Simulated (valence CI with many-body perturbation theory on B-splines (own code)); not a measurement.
Questions on Ra LXXIV

Calculated by valence CI with perturbative core correlation (CI+MBPT): five valence electrons over a frozen Dirac-Fock core [Ne], a basis of 11 s, 11 p, 10 d, 8 f, 5 g, 2 h functions for each j, with the one-electron correlation potential Σ1 (screened to all orders), the two-electron term Σ2, the three-electron term Σ3, Breit, model QED; selected single and double excitations, second order for the rest, scaled by the run's own slope (own B-spline code, finite nucleus).

No measured spectrum was set against this ion. As an estimate, large intervals hold to a few tenths of a per cent, small ones and those within an open d or f shell to about a per cent. Among the levels kept, up to 3300 cm⁻¹ of a level comes from second order outside the variational space, and about a tenth of that is noise between levels of different J, which matters for small intervals.

Levels are named by their leading jj configuration (3d3/2^4 stands for four electrons in 3d with j = 3/2), which in mixed levels can hold well under half, so a name can repeat and another be missing.

Rates and lifetimes use the calculated energies. Strong lines usually hold to 10 to 20 %, long lifetimes can be off by a factor of two.

(1) What is the ground level?

(2) What is the ionisation energy?

(3) How well does LS coupling describe the low levels?

(4) Name the longest-lived excited levels whose lifetime is computed, and their main decay.

(5) Where does the other parity begin?

(6) Among levels below 2543.9 eV, which E1 lines absorb most strongly from the ground level?

Answers

(1) (3s^2 3p1/2^2 3p3/2) J=3/2, composition 49 % 3s²3p³ ²P° + 27 % 3s²3p³ ²D° + 24 % 3s²3p³ ⁴S°, g = 1.324.

(2) 9198.3 eV; NIST lists 9200 ± 90 eV (theoretical).

(3) Among the lowest 20 levels the leading LS term, summed over configurations, holds 54 % on average. For single configurations the figures are 51 % in LS and 93 % in jj coupling. Terms mix most in the J = 3/2 level at 1100.3 eV, where the leading one holds 28 %.

(4) (3s^2 3p1/2 3p3/2 3d5/2) J=9/2 at 1291.1 eV lives 6.96 ns, mostly by E2 to (3s^2 3p1/2^2 3d5/2) J=5/2; (3s^2 3p1/2 3p3/2^2) J=1/2 at 844.3 eV lives 345 ps, mostly by M1 to (3s^2 3p1/2^2 3p3/2) J=3/2; (3s^2 3p1/2 3p3/2^2) J=5/2 at 824.8 eV lives 329 ps, mostly by E1 to (3s^2 3p1/2^2 3d3/2) J=3/2.

(5) At (3s^2 3p1/2^2 3d3/2) J=3/2, 287.5 eV.

(6) to (3s^2 3p1/2 3p3/2 3d3/2) J=3/2 at 1.063 nm, f = 0.484; to (3s^2 3p1/2 3p3/2 3d3/2) J=5/2 at 1.080 nm, f = 0.353; to (3s^2 3p1/2 3p3/2 3d3/2) J=1/2 at 1.066 nm, f = 0.164.

Run time: the run behind this took 2.3 min of wall time on one thread of Intel Xeon Platinum 8559C (Emerald Rapids). The host was shared with other jobs, which can slow a run.
